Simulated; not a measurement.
Two isomers of CH6AlBrSi: A = `[CH3][AlH][SiH2]Br`, B = `[SiH3][CH2][AlH][Br]`.

Isolated molecules relaxed with PBE0-D4/def2-TZVP; ΔE leaves out vibrations. CCSD(T)/CBS is the MP2 limit (def2-TZVPP, def2-QZVPP) plus CCSD(T) − MP2 in def2-TZVPP, frozen cores. Functionals use def2-TZVPP. For Br outer-core shells are correlated without core-valence functions, which leaves a few kJ/mol of doubt a bond. Scalar relativity is left out up to krypton. Each species was taken in one conformer, which may not be the lowest. Close contacts that the SMILES don't draw, and that count in the energies: Br···Al 2.67 Å in `[CH3][AlH][SiH2]Br`.

(1) Which is lower in electronic energy at CCSD(T)/CBS, and by how much? (An estimate is asked.)

(2) Give E(B) − E(A) in kcal/mol with r2SCAN-D4, CCSD/def2-TZVPP, PBE-D4, B2PLYP, ωB97M-V, CCSD(T)/def2-TZVPP, PBE0-D4. (An estimate is asked.)

Largest T1 diagnostic: 0.010.

Results:

(1) Computed: B, by 19.6 kcal/mol.

(2) The program gave: r2SCAN-D4 -17.8, CCSD/def2-TZVPP -20.8, PBE-D4 -14.0, B2PLYP -20.3, ωB97M-V -19.2, CCSD(T)/def2-TZVPP -19.9, PBE0-D4 -16.3. None reverses the order clearly.

In def2-TZVPP, CCSD(T) changes the Hartree–Fock value by +5.7 kcal/mol (the triples alone add +0.9 kcal/mol) and MP2 changes it by +4.2 kcal/mol. From PBE to PBE0 (25 % exact exchange), in def2-TZVPP and without D4, E(B) − E(A) moves by −2.2 kcal/mol.

Wall times of runs on species here (10 atoms): PBE-D4/def2-TZVPP single point (2 runs), 2.8 to 4.5 s each; r2SCAN-D4/def2-TZVPP single point (2 runs), 6 to 9.5 s each; MP2/def2-QZVPP single point (2 runs), 24 to 38 s each; CCSD(T)/def2-TZVPP single point (2 runs), 2.7 to 4.1 min each. They ran on 4 threads of Arm Neoverse N1 or Arm Neoverse V1. The hosts were shared, and the program was a development build.
